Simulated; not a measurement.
The structure below was handed to an optimiser as a first guess. C3H9Si (intended: SMILES [CH2][SiH](C)C), every atom displaced at random, sigma 0.40 A.

```xyz
13

C     -0.1542     2.2436    -0.0679
Si    -0.0690     0.5959    -0.2477
C     -1.1926    -1.5074    -0.3159
C      0.9179    -0.7699    -0.5501
H     -1.0087     3.0755    -0.0975
H     -0.6612     2.7708     1.1399
H      0.7957    -0.1101    -2.1440
H     -0.5414    -1.8375     0.6811
H     -2.6453    -0.5846     0.3864
H     -0.6671    -0.8962     0.9818
H      2.2356    -0.4405    -0.6697
H      1.2906    -1.7001    -0.3677
H      1.6997    -0.8393     1.2713
```
Charge 0, spin multiplicity 2.

Describe the outcome of relaxing it with PBE0/def2-TZVP, unrestricted.

After 35 energy evaluations the energy has fallen by 19.62 eV and it is the intended molecule with like atoms exchanged. Against the start: Newly counted as bonds: C1–H6 (1.41 → 1.09 Å), Si2–C3 (2.39 → 1.87 Å), Si2–H13 (2.74 → 1.50 Å), C3–H9 (1.86 → 1.09 Å), C3–H10 (1.53 → 1.09 Å), C4–H7 (1.73 → 1.09 Å), C4–H11 (1.36 → 1.09 Å). The end point (Cs): minimum.

Final geometry:
Bonds (Å): C1–Si2 1.847, C1–H5 1.087, C1–H6 1.087, Si2–C3 1.874, Si2–C4 1.874, Si2–H13 1.498, C3–H8 1.093, C3–H9 1.093, C3–H10 1.093, C4–H7 1.093, C4–H11 1.093, C4–H12 1.093; angles (°): Si2–C1–H5 122.9, Si2–C1–H6 122.9, H5–C1–H6 114.1, C1–Si2–C3 110.3, C1–Si2–C4 110.3, C1–Si2–H13 108.7, C3–Si2–C4 111.5, C3–Si2–H13 108.0, C4–Si2–H13 108.0, Si2–C3–H8 110.8, Si2–C3–H9 111.1, Si2–C3–H10 110.9, H8–C3–H9 108.1, H8–C3–H10 107.8, H9–C3–H10 108.0, Si2–C4–H7 111.1, Si2–C4–H11 111.0, Si2–C4–H12 110.8, H7–C4–H11 108.0, H7–C4–H12 108.1, H11–C4–H12 107.8.

At the end point <S²> = 0.75. Bonds are judged by distance (1.2 times the sum of covalent radii, 1.32 for bridging hydrogen, 1.5 where pieces are held stiffly; atoms across a flat four-ring of two O, N, S or halogen bridges, and doubly bridged s-block atoms, are not joined).
